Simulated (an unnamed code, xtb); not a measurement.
CAlNSe: which of two structures lies lower

We compare X, a singlet given by its coordinates, with Y, `[Al][N]=C=[Se]`, a singlet. Both are isolated molecules in the gas phase, relaxed with r2SCAN-D4/def2-SVP.

X (Å):

```xyz
4

C     0.0000    0.0000   -2.3152
Al    0.0000    0.0000    0.6621
N     0.0000    0.0000   -1.1268
Se    0.0000    0.0000    2.7798
```

Close contacts (Å): C1–N3 1.19, Al2–N3 1.79, Al2–Se4 2.12.

Y (Å):

```json
{"atom": "C", "x (Å)": "0.0000", "y (Å)": "0.0000", "z (Å)": "-0.6336"}
{"atom": "Al", "x (Å)": "0.0000", "y (Å)": "0.0000", "z (Å)": "2.4133"}
{"atom": "N", "x (Å)": "0.0000", "y (Å)": "0.0000", "z (Å)": "0.5719"}
{"atom": "Se", "x (Å)": "0.0000", "y (Å)": "0.0000", "z (Å)": "-2.3517"}
```

Q: Estimate which is lower in electronic energy at CCSD(T)/def2-TZVPP, and by roughly how much.

A: The CCSD(T)/def2-TZVPP calculation puts structure X lower, by 22.9 kJ/mol.

The same difference at several levels:

```tsv
level	geometry	E(Y) − E(X) (kJ/mol)	departure from the last row (kJ/mol)	job, with rough time for the two
GFN2-xTB	GFN2-xTB	+19.7	−3.3	optimisation
HF/STO-3G	GFN2-xTB	+2.7	−20.3	single point, 0.48 s
r2SCAN-D4/def2-SVP//GFN2-xTB	GFN2-xTB	−1.4	−24.3	single point, 4.1 s
r2SCAN-D4/def2-SVP	r2SCAN-D4/def2-SVP	+0.2	−22.7	optimisation, 29 s
HF/def2-TZVPP	r2SCAN-D4/def2-SVP	+64.8	+41.9	part of the CCSD(T) run
MP2/def2-TZVPP	r2SCAN-D4/def2-SVP	+12.1	−10.8	part of the CCSD(T) run
CCSD(T)/def2-TZVPP	r2SCAN-D4/def2-SVP	+22.9		single point, 35 s
```

r2SCAN-D4/def2-SVP//GFN2-xTB, r2SCAN-D4/def2-SVP find them nearly level. The largest departure from CCSD(T)/def2-TZVPP is that of HF/def2-TZVPP, 41.9 kJ/mol.

With harmonic frequencies from r2SCAN-D4/def2-SVP (ideal gas, rigid rotor, one conformer each, 298.15 K, 1 atm): on the last row, ΔE + ΔZPE = +25.5, ΔH = +24.2, ΔG = +26.0 kJ/mol.

The correlated steps freeze 16 core orbitals; the filled d shell of Se is correlated, in a basis made for valence electrons. Programs: unnamed code, xtb 6.7.1; the last row on 1 thread of Arm Neoverse V1 on a shared host.

Wall times with 4 atoms in the input: unnamed code (10 runs), 0.24 to 59 s each. They ran on one thread of Arm Neoverse V1. Each time covers all that its run computed. The machines were shared with other jobs. The unnamed code was a development build.
